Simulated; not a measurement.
Results of a calculation; reference values are marked as such.
Zr4+, 36 electrons, occupied as [Kr].

Code: a radial shooting solver on a logarithmic mesh with Libxc functionals. Model: Dirac Kohn-Sham, LDA (Slater exchange, Perdew-Wang correlation), spin-unpolarised, spherical densities, point nucleus.

Energy parts (eV):
| part | energy |
|---|---|
| total | -97747.755 |
| kinetic | 100990.152 |
| electron-nucleus | -234473.103 |
| Hartree | 38697.969 |
| exchange-correlation | -2962.773 |

Orbitals (lengths in bohr, moments of r in powers of bohr; r(max) is where P^2 peaks):
1s1/2: occ. 2; eigenvalue (eV) -17834.29; r(max) 0.02417
2s1/2: occ. 2; eigenvalue (eV) -2508.652; r(max) 0.1373
2p1/2: occ. 2; eigenvalue (eV) -2301.767; r(max) 0.1070
2p3/2: occ. 4; eigenvalue (eV) -2216.067; r(max) 0.1106
3s1/2: occ. 2; eigenvalue (eV) -446.3559; r(max) 0.4088
3p1/2: occ. 2; eigenvalue (eV) -369.3186; r(max) 0.3963
3p3/2: occ. 4; eigenvalue (eV) -355.6375; r(max) 0.4055
3d3/2: occ. 4; eigenvalue (eV) -219.3090; r(max) 0.3449
3d5/2: occ. 6; eigenvalue (eV) -216.8045; r(max) 0.3476
4s1/2: occ. 2; eigenvalue (eV) -95.6409; r(max) 1.068
4p1/2: occ. 2; eigenvalue (eV) -74.2444; r(max) 1.145
4p3/2: occ. 4; eigenvalue (eV) -72.2885; r(max) 1.169
4d3/2: occ. 0; eigenvalue (eV) -40.7068; r(max) 1.439
4d5/2: occ. 0; eigenvalue (eV) -40.4829; r(max) 1.448
5s1/2: occ. 0; eigenvalue (eV) -33.2519; r(max) 2.518

The highest occupied level is 4p3/2 at -72.289 eV. Summed over all electrons, <r^2> = 19.66 bohr^2, which gives a Langevin (diamagnetic) susceptibility term of -15.6 x 10^-6 cm^3/mol. The density falls to 0.001 e/bohr^3 at r = 2.89 bohr. For comparison, the ionisation energy in NIST's Atomic Spectra Database is 80.35 eV (semi-empirical). In exact Kohn-Sham theory the highest level is minus the ionisation energy, but local and semilocal functionals leave it too shallow, through self-interaction and a potential that decays too fast; potentials with the right tail come closer.

The calculation behind this took 0.11 s of wall time on one thread of Arm Neoverse V2. The host was shared with other jobs, which can slow a run.
